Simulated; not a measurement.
Ionisation ladder of neptunium, from Np LXXXIX to Np XCIII. Each ion is in the ground configuration listed by NIST, and IE = E(next ion) - E(this ion), with E = 0 for the bare nucleus. Method: Dirac Kohn-Sham, PBE, spin-unpolarised, spherical densities, finite nucleus; open shells fill j = l - 1/2 first; Fermi nuclear charge, rms radius 5.7436 fm; computed with a radial shooting solver on a logarithmic mesh with Libxc functionals.

| species | configuration | E (hartree) | IE, Delta-SCF (eV) | -e(HOMO) (eV) | HOMO | <r> HOMO (bohr) | IE, NIST (eV) | kind | error (eV) |
|---|---|---|---|---|---|---|---|---|---|
| Np LXXXIX | [He] 2s2 2p1 | -13553.3295 | 32610 | 32340 | 2p1/2 | 0.0432 | 32500 | theory | +110.1 |
| Np XC | [He] 2s2 | -12354.9305 | 33388 | 33179 | 2s1/2 | 0.0536 | 33300 | theory | +88.5 |
| Np XCI | [He] 2s1 | -11127.9267 | 33798 | 33596 | 2s1/2 | 0.0534 | 33722 | theory | +76.0 |
| Np XCII | [He] | -9885.8659 | 133687 | 132812 | 1s1/2 | 0.0134 | 132911 | theory | +776.4 |
| Np XCIII | 1s1 | -4972.9462 | 135321 | 134549 | 1s1/2 | 0.0133 | 135202 | theory | +118.8 |

Reference values: NIST Atomic Spectra Database (exp. = measured, semi-emp. = semi-empirical, theory = theoretical value adopted there). Errors are taken from the NIST values before rounding. The ionisation energy per charge of the ion left behind rises most, in proportion, at Np XCII ([He]), from 371.41 to 1453.1 eV. Spin polarisation and multiplet splitting are left out, so open shells lie too high by an amount that depends on their filling.

Beside tabulated values, note that spin-unpolarised runs miss the spin-polarisation part of the exchange energy of open shells.

Time and hardware: 5 timed runs behind this took 0.02 to 0.04 s of wall time each (median 0.03 s), on one thread (processor not recorded).
